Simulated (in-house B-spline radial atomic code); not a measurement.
A run on an ion of nuclear charge 21 with 21.8 electrons that did not converge. Method: scalar-relativistic (X2C) LDA VWN5, spin-polarised, spherical fractional occupations, Fermi nucleus of rms radius 3.5459 fm; computed with an all-electron radial atomic-structure program (B-spline basis).

Command:
```bash
python run_scf.py task.json out
```
Settings (nuclear radius in fm, mass in u):
```
Z                21
configuration    [Ar] 3d1.8 4s2
hamiltonian      x2c
method           lda,vwn
spin_polarised   True
nucleus          fermi
rms_radius       3.5459
atomic_mass      44.95591
speed_of_light   137.035999084
```

First and last ten iterations of the last attempt (damped for 15 steps, keeping 80 % of the old Fock matrix, then DIIS):
```
 iter        energy (Eh)    residual
    1        -759.637861    2.27e-01
    2        -759.711066    2.44e-01
    3        -760.980636    1.53e-01
    4        -761.659412    9.29e-02
    5        -761.998663    5.43e-02
    6        -762.155443    2.86e-02
    7        -762.220576    1.34e-02
    8        -761.808347    3.82e-02
    9        -762.161683    2.65e-02
   10        -762.220138    1.36e-02
  111        -761.297483    4.72e-02
  112        -761.296796    4.72e-02
  113        -762.226003    1.08e-02
  114        -762.226345    1.07e-02
  115        -761.304282    4.65e-02
  116        -761.779202    3.73e-02
  117        -761.762403    3.88e-02
  118        -761.759425    3.90e-02
  119        -761.755962    3.91e-02
  120        -761.754140    3.91e-02
 not converged after 120 iterations
```

The smallest residual met was 5.3e-03; the threshold is about 2e-07. No energy from this run should be used. The likely cause: this method binds the added charge weakly or not at all at the basis-set limit, so charge moves back and forth between the atom and the box. Cost of the run: 4 s on 1 thread of Intel(R) Xeon(R) Platinum 8175M CPU @ 2.50GHz, on a shared host.
